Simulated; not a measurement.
The numbers below are computed, except where a source is named.
Numerical settings for neutral protactinium, [Rn] 5f2 6d1 7s2. Level of theory: scalar-relativistic Kohn-Sham, LDA (Slater exchange, Perdew-Wang correlation), spin-polarised, spherical densities, finite nucleus; open shells are filled with parallel spins first (spin-orbit coupling, left out, can overturn this in heavy ions); Fermi nuclear charge, rms radius 5.6995 fm (a radial shooting solver on a logarithmic mesh with Libxc functionals). The defaults (mesh step 0.008 in ln r, mesh end at 40 bohr or more with all orbitals vanishing there, Anderson mixing 0.5 over 9 steps, residual threshold near 1e-9 with the energy settled to 1e-9 hartree or 1e-11 of itself, here a cap of 83 iterations) give E = -27177.025 hartree and 6d at -2.788 eV in 14 iterations. Times are rough (one thread of a shared host). Changes against that run (0 stands for a change within the tolerance of the run):

setting                     iterations         converged  E (mhartree)  e(6d) (meV)  CPU (s)
mesh step in ln r 0.03              14               yes       +0.0243            0     0.14
mesh step in ln r 0.005             14               yes             0            0     0.64
mesh step in ln r 0.05              14               yes        +0.518      -0.0107      0.1
mesh end (bohr) 12                  14               yes        +0.338          +26     0.39
mesh end (bohr) 5                   13  level above zero          +404    +5.15e+03     0.31
residual threshold 0.001             9               yes      +0.00316        +0.27     0.31
residual threshold 1e-16            83                no             0            0        1
mixing 1                            13               yes             0            0      0.4
linear mixing, mixing 0.5           30               yes             0            0     0.71
linear mixing, mixing 0.05          83                no         -20.6        -30.9      2.2
mixing history 20                   18               yes             0            0     0.49
iteration cap 5                      5                no         +4.73        +30.3     0.18

Settled on a wrong energy, with an occupied level pushed above zero by the early mesh end: mesh end (bohr) 5 (+0.404 hartree). Apart from these: no run marked as converged misses the energy by more than 1 mhartree. A mesh that ends early acts as a hard wall.

Hardware for the timed runs behind this: one thread of Arm Neoverse N1. The machines were shared with other jobs.
